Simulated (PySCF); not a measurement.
# One change at a time: excitation energies

Method used: TDDFT B3LYP/def2-SVPD, vertical, gas phase, core orbitals frozen in the response (PySCF 2.14.0, density-fitted response routines). Geometries: GFN2-xTB; one conformer of each isolated species. Triplets are in the Tamm–Dancoff approximation. 'Strongest' means the level of largest summed f among the lowest 8 singlets; it needn't be the same kind of state in each.

Parent: `[SiH3]N[SiH2]S`, with lowest singlet excitation energy 5.85 eV, mean static polarisability 83.0 au, oscillator strength of the strongest level 0.03, HOMO energy -7.19 eV, energy of the strongest computed level 7.18 eV. Its spectrum: 212 nm (f 0.003); 207 nm (f 0.022); 204 nm (f 0.021); 196 nm (f 0.013); 191 nm (f 0.023).

Shifts from the parent:

| change | SMILES | Δ S1 (eV) | Δ α (au) | Δ f (strongest) | Δ HOMO (eV) | Δ strongest (eV) |
| --- | --- | --- | --- | --- | --- | --- |
| H on S replaced by C2H5 | CCS[SiH2]N[SiH3] | -0.91 | +24.9 | -0.01 | +0.63 | -1.26 |
| H on S replaced by CH3 | CS[SiH2]N[SiH3] | -0.92 | +12.4 | -0.01 | +0.64 | -1.31 |
| H on S replaced by cPr | [SiH3]N[SiH2]SC1CC1 | -0.83 | +33.3 | +0.01 | +0.65 | -0.57 |

(1) Predict the same shifts for this change: H on S replaced by vinyl (`C=CS[SiH2]N[SiH3]`).

Results:

(1) Δ lowest singlet excitation energy -0.80 eV, Δ mean static polarisability +22.9 au, Δ oscillator strength of the strongest level +0.05, Δ HOMO energy +0.81 eV, Δ energy of the strongest computed level -1.38 eV. Spectrum: 5.05 eV (f 0.053); 5.60 eV (f 0.002); 5.72 eV (f 0.001); 5.80 eV (f 0.080); 5.92 eV (f 0.037). S1 falls most with H on S replaced by CH3 (-0.92 eV); all changes lower it. S1 is simply the lowest singlet of each species and needn't be the same kind of state throughout. Over these 4 changes the shifts of S1 and of the HOMO–LUMO gap correlate with r = -0.54.

Lowest levels of each derivative:
- `CCS[SiH2]N[SiH3]`: 4.94 eV (f 0.001); 5.61 eV (f 0.001); 5.92 eV (f 0.020)
- `CS[SiH2]N[SiH3]`: 4.93 eV (f 0.001); 5.65 eV (f 0.001); 5.87 eV (f 0.019)
- `C=CS[SiH2]N[SiH3]`: 5.05 eV (f 0.053); 5.60 eV (f 0.002); 5.72 eV (f 0.001)
- `[SiH3]N[SiH2]SC1CC1`: 5.02 eV (f 0.001); 5.66 eV (f 0.001); 5.97 eV (f 0.020)

Run times: 5 timed runs behind this (TDDFT B3LYP/def2-SVPD; inputs of 11 to 18 atoms) needed 18 to 69 s of wall time each (median 37 s), on one thread of Arm Neoverse V1. The hosts were shared with other jobs, which can slow a run.
